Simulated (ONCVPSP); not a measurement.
# Pseudopotential generation for Np: ONCV, PBE, fully relativistic.

Np, optimised norm-conserving Vanderbilt (ONCV), made with ONCVPSP 4.0.1 (PBE, fully relativistic). Core [Xe] 4f14, reference 5d10 5f4 6s2 6p6 6d1 7s0.5 (charge +1.5). Waves: 6s+7s: rc 2.50 bohr, ncon 4, nbas 7, qcut 4.3 1/bohr, 3 projectors, debl 2.6 Ha; 6p: rc 2.80 bohr, ncon 3, nbas 6, qcut 6.2 1/bohr, 2 projectors, debl 0.5 Ha; 5d+6d: rc 1.60 bohr, ncon 3, nbas 7, qcut 11.7 1/bohr, 2 projectors; 5f: rc 1.05 bohr, ncon 4, nbas 9, qcut 10.4 1/bohr, 2 projectors, debl 0.4 Ha. Local part: polynomial inside 0.80 bohr (lpopt 2, dvloc0 3 Ha). Core correction: Teter function, fcfact 4.5, rcfact 1.2.

Open shells are filled in proportion to 2j + 1.

In the p channel the program set the typed energies aside and used -1.147, 0.250 Ha (j = l + 1/2; the other j can differ). In the f channel the program set the typed energies aside and used -0.488, 0.250 Ha (j = l + 1/2; the other j can differ).

All-electron outer shells of the reference configuration (PBE, scalar-relativistic, ld1.x):

```json
{"shell": "5p", "level (eV)": "-226.97", "outermost node (bohr)": "0.40", "outermost maximum (bohr)": "0.69"}
{"shell": "5d", "level (eV)": "-114.27", "outermost node (bohr)": "0.42", "outermost maximum (bohr)": "0.78"}
{"shell": "6s", "level (eV)": "-59.60", "outermost node (bohr)": "0.76", "outermost maximum (bohr)": "1.32"}
{"shell": "6p", "level (eV)": "-33.61", "outermost node (bohr)": "0.87", "outermost maximum (bohr)": "1.58"}
{"shell": "5f", "level (eV)": "-13.86", "outermost node (bohr)": "0.43", "outermost maximum (bohr)": "1.02"}
{"shell": "7s", "level (eV)": "-12.24", "outermost node (bohr)": "1.70", "outermost maximum (bohr)": "3.21"}
{"shell": "6d", "level (eV)": "-11.02", "outermost node (bohr)": "1.05", "outermost maximum (bohr)": "2.26"}
```

Results:

```json
{
 "Cutoffs needed": "91 Ha and 296 Ha (the cutoffs (Ha) at which the residual kinetic energy of the hardest occupied pseudo-wave falls to 1 and 0.1 mHa per electron)",
 "Ghost test": "ghosts flagged at negative energy: s at -114.2 eV, p3/2 at -101.7 eV, p1/2 at -46.2 eV, d3/2 at -2071.3 eV; GHOST(+) flagged for f7/2 at 177.2 eV; a true bound ghost makes a file unfit for plane-wave use",
 "Largest excitation error": "+42 meV (all-electron minus pseudo) for 5d10 5f3 6s2 6p6 6d2 7s2, out of 4 test configurations",
 "rms error of d²Exc/dni dnj": "5.22 mHa without and 4.11 mHa with the model core"
}
```

Generation and tests took about 13 s on one core of a shared server CPU.
